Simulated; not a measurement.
All-electron atom: Sn IV in [Kr] 4d10 5d1 (not the ground configuration).

All-electron calculation, scalar-relativistic Kohn-Sham, BLYP, spin-unpolarised, spherical densities, point nucleus. Program: a radial shooting solver on a logarithmic mesh with Libxc functionals.

Energy parts (eV):
total: -168034.573
kinetic: 175452.745
electron-nucleus: -404762.142
Hartree: 65749.996
exchange-correlation: -4475.173

Orbitals (lengths in bohr, moments of r in powers of bohr):
| orbital | occ. | eigenvalue (eV) | <r> |
|---|---|---|---|
| 1s | 2 | -29052.97 | 0.02905 |
| 2s | 2 | -4414.442 | 0.1255 |
| 2p | 6 | -3966.646 | 0.1096 |
| 3s | 2 | -878.6897 | 0.3394 |
| 3p | 6 | -732.3833 | 0.3378 |
| 3d | 10 | -507.0399 | 0.3146 |
| 4s | 2 | -167.2216 | 0.8177 |
| 4p | 6 | -122.9460 | 0.8837 |
| 4d | 10 | -58.7273 | 1.076 |
| 5s | 0 | -38.7832 | 2.086 |
| 5p | 0 | -29.2788 | 2.430 |
| 5d | 1 | -17.3551 | 3.379 |
| 4f | 0 | -11.8666 | 3.666 |

The highest occupied level is 5d at -17.355 eV. The configuration is held as typed, so some empty levels lie below it. The density falls to 0.001 e/bohr^3 at r = 4.23 bohr. Summed over all electrons, <r^2> = 35.71 bohr^2, which gives a Langevin (diamagnetic) susceptibility term of -28.3 x 10^-6 cm^3/mol.

Time and hardware: the calculation behind this took 0.12 s on one thread (processor not recorded).
